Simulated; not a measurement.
The numbers below are computed, except where a source is named.
Problem. Ionisation of Rf, [Rn] 5f14 6d2 7s2, to Rf+, [Rn] 5f14 6d1 7s2, under several functionals. Dirac Kohn-Sham, spin-unpolarised, spherical densities, finite nucleus; open shells fill j = l - 1/2 first; a radial shooting solver on a logarithmic mesh with Libxc functionals. Known Delta-SCF values: LDA (Slater exchange, VWN5 correlation) 6.274 eV. What does revPBE give, and what is its highest occupied eigenvalue?

Solution. 5.936 eV by Delta-SCF; the 6d3/2 eigenvalue is -2.351 eV. NIST: 6.02 eV (theoretical).

Beside tabulated values, note that spin-unpolarised runs miss the spin-polarisation part of the exchange energy of open shells.

Cost: 10 timed runs behind this needed 0.19 to 0.22 s of wall time each (median 0.21 s), on one thread (processor not recorded).
